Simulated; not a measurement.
Reaction (formal exchange of groups at a B–Si bond): `C[Si](O)(S)BF` + `CC(C)=CCl` → `CC(C)=CBF` + `C[Si](O)(S)Cl`

Program: an electronic-structure code. Geometries: PBE0-D4/def2-TZVP. ΔE: electronic, gas phase. CCSD(T)/CBS is the MP2 limit (def2-TZVPP, def2-QZVPP) plus CCSD(T) − MP2 in def2-TZVPP, frozen cores. One conformer a species, not always the lowest.

```
        species  HF/def2-QZVPP energy (Eh)
`C[Si](O)(S)BF`                 -927.10924
    `CC(C)=CCl`                 -615.12122
    `CC(C)=CBF`                 -280.42857
`C[Si](O)(S)Cl`                -1261.89572
```

Q: Work out ΔE.

A: ΔE = (-280.42857) + (-1261.89572) − (-927.10924) − (-615.12122) = -0.09383 Eh = -58.9 kcal/mol. CCSD(T)/CBS gives -55.1 kcal/mol.

Largest T1 diagnostic among the species: 0.013.

From PBE to PBE0 (25 % exact exchange), in def2-TZVPP and without D4, ΔE moves by −2.5 kcal/mol. In def2-TZVPP, CCSD(T) changes the Hartree–Fock value by +4.4 kcal/mol (the triples alone add +0.6 kcal/mol) and MP2 changes it by +2.0 kcal/mol.

Wall-clock times of runs on species here: CCSD(T)/def2-TZVPP single point (4 runs), 4.1 s to 18 min each. They ran on 2 to 4 threads of various AMD EPYC and Arm Neoverse processors, plus one NVIDIA H100 GPU for one of the runs. Shared hosts and GPUs; development build.
